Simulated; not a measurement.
The numbers below are computed, except where a source is named.
Species: Pm3+. Configuration: [Xe] 4f4. Code: a radial shooting solver on a logarithmic mesh with Libxc functionals. Model: Dirac Kohn-Sham, exchange-only B88, spin-unpolarised, spherical densities, finite nucleus; open shells are shared between the two j in proportion to 2j + 1; Fermi nuclear charge, rms radius 4.962 fm.

Radial electron density D(r) = 4 pi r^2 rho(r):

r (bohr)  D(r) (e/bohr)
0.001966          10.24
0.002271          12.77
0.002623          15.83
0.003029          19.50
0.003498          23.83
0.00404           28.87
0.004666          34.62
0.005388          41.03
0.006273          48.37
0.007245          55.65
0.008367          62.91
0.009662          69.71
0.01116           75.53
0.01289           79.84
0.01488           82.21
0.01719           82.41
0.01985           80.62
0.02311           77.35
0.02669           74.20
0.03082           72.59
0.0356            73.96
0.04111           79.07
0.04748           87.38
0.05483           96.83
0.06332           104.2
0.07313           106.4
0.08514           101.6
0.09832           92.32
0.1136            83.14
0.1311            79.18
0.1514            82.44
0.1749            89.54
0.202             93.11
0.2333            86.81
0.2694            70.61
0.3136            50.62
0.3622            38.37
0.4183            36.38
0.4831            40.44
0.5579            42.80
0.6444            38.97
0.7442            30.31
0.8594            21.24
0.9925            14.96
1.155             11.57
1.334             9.775
1.541             7.920
1.78              5.667
2.055             3.446
2.374             1.746
2.741            0.7254
3.166            0.2427
3.656           0.06400
4.257           0.01176
4.916          0.001753
5.677         0.0001916

D(r) has 4 maxima, at r = 0.0163, 0.0714, 0.200, 0.553 bohr, and minima at 0.0313, 0.132, 0.402 bohr, inside which lie 2.02, 11.22, 29.21 electrons.

The run behind this took 0.15 s of wall time on one thread of Arm Neoverse V2. The host was shared with other jobs, which can slow a run.
